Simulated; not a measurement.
`[CH2]1[SiH2][SiH2][Se][CH2][Zn]1`. Total charge 0; spin multiplicity 1.

```xyz
14

C    -0.702    1.864    0.201
Si   -0.599    0.560    1.538
Si   -0.229   -1.614    0.638
Se   -0.111   -1.729   -1.656
C     1.308   -0.392   -2.073
Zn    0.462    1.075   -1.138
H    -0.413    2.846    0.578
H    -1.712    1.922   -0.213
H     0.574    0.838    2.418
H    -1.800    0.469    2.421
H     1.001   -2.207    1.238
H    -1.365   -2.529    0.932
H     2.269   -0.764   -1.723
H     1.315   -0.338   -3.161
```

Question: List the harmonic frequencies (cm⁻¹, unscaled) at PBE0-D4/def2-TZVP. (An estimate is asked.)

Answer: The calculation gave: 26, 82, 130, 134, 143, 235, 347, 349, 433, 459, 538, 555, 574, 605, 619, 663, 700, 715, 744, 781, 909, 919, 934, 940, 996, 1021, 1376, 1402, 2176, 2184, 2195, 2215, 3078, 3104, 3149, 3176.

Question: Is this a minimum?

Answer: Yes, all 36 modes are real.

Question: Give the ideal-gas thermochemistry at 298.15 K and 1 bar (rigid rotor, harmonic oscillator; point group C1, symmetry number 1).

Answer: Zero-point energy 230.9 kJ/mol; H(298) − E = 259.5 kJ/mol; entropy 425.0 J/(mol·K), of which translation 176.8, rotation 126.8, vibration 121.3; G(298) − E = 132.8 kJ/mol. Modes under 100 cm⁻¹ are hindered rotations or soft bends, so the harmonic entropy is rough.

Question: Rotational constants (cm⁻¹)?

Answer: 0.04898, 0.03127, 0.02071.

Wall times of runs on this molecule (14 atoms): PBE0-D4/def2-TZVP relaxation, 1.8 min; PBE0-D4/def2-TZVP vibrational analysis, 2.3 min. They ran on one NVIDIA H100 GPU, with 2 threads of AMD EPYC 7R13. The hosts and some GPUs were shared, and the program was a development build.
